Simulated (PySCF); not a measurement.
Numbering as in the mapped SMILES `[SiH3:1][CH2:2][CH:3]1[CH2:4][CH2:5][CH2:6]1`; H(Xn) means a hydrogen on atom n. Ha(C4), Ha(C5), Ha(C6) are cis to C2 on the ring; Hb(C4), Hb(C5), Hb(C6) are trans to C2 on the ring.

Geometry: PBE0-D3(BJ)/def2-SVP; GIAO absolute shieldings from PySCF, gas phase, non-relativistic, averaged over equivalent atoms.

At PBE0/pcSseg-1 (169 basis functions, 22 s wall time on 1 thread of an x86-64 server CPU, shared host):
```csv
atoms,σ (ppm)
Si1,422.3
C3,149.0
C4/C6,151.2
C5,164.9
C2,166.8
H(Si1),27.49
H(C3),29.19
Hb(C4)/Hb(C6),29.27
Hb(C5),29.52
Ha(C5),29.64
Ha(C4)/Ha(C6),29.79
H(C2),30.53
```

Question: Estimate the result of repeating the calculation with mPW1PW91/pcSseg-1.

Answer: 
```json
{"atoms": "Si1", "σ at mPW1PW91/pcSseg-1": "419.7", "change": "-2.6"}
{"atoms": "C3", "σ at mPW1PW91/pcSseg-1": "148.4", "change": "-0.6"}
{"atoms": "C4/C6", "σ at mPW1PW91/pcSseg-1": "150.4", "change": "-0.8"}
{"atoms": "C5", "σ at mPW1PW91/pcSseg-1": "163.8", "change": "-1.1"}
{"atoms": "C2", "σ at mPW1PW91/pcSseg-1": "166.1", "change": "-0.7"}
{"atoms": "H(Si1)", "σ at mPW1PW91/pcSseg-1": "27.57", "change": "+0.08"}
{"atoms": "H(C3)", "σ at mPW1PW91/pcSseg-1": "29.26", "change": "+0.07"}
{"atoms": "Hb(C4)/Hb(C6)", "σ at mPW1PW91/pcSseg-1": "29.33", "change": "+0.06"}
{"atoms": "Hb(C5)", "σ at mPW1PW91/pcSseg-1": "29.58", "change": "+0.06"}
{"atoms": "Ha(C5)", "σ at mPW1PW91/pcSseg-1": "29.69", "change": "+0.05"}
{"atoms": "Ha(C4)/Ha(C6)", "σ at mPW1PW91/pcSseg-1": "29.84", "change": "+0.05"}
{"atoms": "H(C2)", "σ at mPW1PW91/pcSseg-1": "30.59", "change": "+0.06"}
```

The largest change is at Si1 (silicon bonded to C, 3 H). Cost: 169 basis functions, 21 s wall time on 1 thread of an x86-64 server CPU, shared host. The order of the carbon signals is the same at both levels.
